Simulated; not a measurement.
Values are calculated unless marked as measured or tabulated.
Species: No2+. Configuration: [Rn] 5f13 7p1 (not the ground configuration).

Code: a radial shooting solver on a logarithmic mesh with Libxc functionals. Model: scalar-relativistic Kohn-Sham, r2SCAN, spin-unpolarised, spherical densities, finite nucleus; meta-GGA in the generalised Kohn-Sham scheme; Fermi nuclear charge, rms radius 5.9 fm (estimated from 0.836 A^(1/3) + 0.57 fm).

Energy parts (hartree):
part                       energy
total                 -36544.8648
kinetic                45165.5990
electron-nucleus      -94461.4243
Hartree                13321.7300
exchange-correlation    -570.7695

Orbitals (lengths in bohr, moments of r in powers of bohr; r(max) is where P^2 peaks; r(90%) holds 90 % of the orbital's charge):
| orbital | occ. | eigenvalue (hartree) | r(90%) | <r> | <r^4> | r(max) |
|---|---|---|---|---|---|---|
| 1s | 2 | -5516.800 | 0.0218 | 0.01161 | 1.106e-07 | 0.006631 |
| 2s | 2 | -1077.036 | 0.0765 | 0.04868 | 0.00001432 | 0.04083 |
| 2p | 6 | -857.4167 | 0.0770 | 0.04691 | 0.00001475 | 0.03612 |
| 3s | 2 | -281.7760 | 0.186 | 0.1260 | 0.0005031 | 0.1165 |
| 3p | 6 | -222.0434 | 0.199 | 0.1328 | 0.0006589 | 0.1220 |
| 3d | 10 | -178.2093 | 0.188 | 0.1216 | 0.0005190 | 0.1005 |
| 4s | 2 | -76.79989 | 0.386 | 0.2701 | 0.009654 | 0.2584 |
| 4p | 6 | -57.33040 | 0.426 | 0.2955 | 0.01424 | 0.2812 |
| 4d | 10 | -40.53882 | 0.450 | 0.3054 | 0.01749 | 0.2838 |
| 4f | 14 | -23.80462 | 0.451 | 0.2946 | 0.01741 | 0.2425 |
| 5s | 2 | -18.45796 | 0.770 | 0.5474 | 0.1562 | 0.5249 |
| 5p | 6 | -12.21741 | 0.882 | 0.6219 | 0.2672 | 0.5889 |
| 5d | 10 | -6.39775 | 1.04 | 0.7153 | 0.5066 | 0.6540 |
| 6s | 2 | -3.24112 | 1.70 | 1.197 | 3.686 | 1.096 |
| 6p | 6 | -1.77297 | 2.17 | 1.505 | 9.646 | 1.334 |
| 5f | 13 | -1.08669 | 1.59 | 1.006 | 3.082 | 0.7787 |
| 7p | 1 | -0.45038 | 5.72 | 4.042 | 460.9 | 3.673 |

The highest occupied level is 7p at -12.256 eV. Summed over all electrons, <r^2> = 65.17 bohr^2, which gives a Langevin (diamagnetic) susceptibility term of -51.6 x 10^-6 cm^3/mol.

Run time: the calculation behind this took 0.16 s of wall time on one thread (processor not recorded).
